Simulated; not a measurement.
The numbers below are computed, except where a source is named.
Task: Species: Fm2+. Configuration: [Rn] 5f10 7p2 (not the ground configuration). Level of theory: Dirac Kohn-Sham, PBE, spin-unpolarised, spherical densities, point nucleus; open shells are shared between the two j in proportion to 2j + 1 (a radial shooting solver on a logarithmic mesh with Libxc functionals). Some entries of the table are withheld. Estimate them.

orbital      occ.  eigenvalue (hartree)  r(max) (bohr)  <r> (bohr)
1s1/2           2             -5240.436       0.006885         (1)
2s1/2           2             -1012.008        0.04243         (2)
2p1/2           2             -977.7547        0.02950     0.03949
2p3/2           4             -762.5417        0.03955     0.05089
3s1/2           2             -262.8803         0.1205      0.1292
3p1/2           2                   (3)         0.1110      0.1208
3p3/2           4                   (4)         0.1307      0.1412
3d3/2           4             -173.4118        0.09984      0.1211
3d5/2           6             -163.6968         0.1049      0.1270
4s1/2           2             -70.95165         0.2672      0.2787
4p1/2           2             -63.85364         0.2626      0.2759
4p3/2           4             -50.09512         0.2999      0.3147
4d3/2           4             -39.15553         0.2864      0.3084
4d5/2           6             -36.71843         0.2967      0.3195
4f5/2           6             -22.30507            (5)      0.3022
4f7/2           8             -21.62810            (6)      0.3075
5s1/2           2             -17.19953         0.5435      0.5664
5p1/2           2             -14.28286         0.5549      0.5837
5p3/2           4             -10.71300         0.6289      0.6647
5d3/2           4              -6.50414         0.6651      0.7252
5d5/2           6              -5.97421         0.6880      0.7524
6s1/2           2              -3.27263          1.130       1.226
6p1/2           2              -2.37562          1.218       1.348
6p3/2           4              -1.76492          1.416       1.582
5f5/2     4.28571              -1.34191         0.8073       1.017
5f7/2     5.71429              -1.26139         0.8234       1.045
7p1/2    0.666667              -0.57930          3.124       3.426
7p3/2     1.33333              -0.49431          3.590       3.887

Result: 
(1) 1s1/2 <r> (bohr): 0.01196
(2) 2s1/2 <r> (bohr): 0.04936
(3) 3p1/2 eigenvalue (hartree): -247.4407
(4) 3p3/2 eigenvalue (hartree): -196.7645
(5) 4f5/2 r(max) (bohr): 0.2476
(6) 4f7/2 r(max) (bohr): 0.2520

Time and hardware: the calculation behind this took 0.29 s of wall time on one thread (processor not recorded).
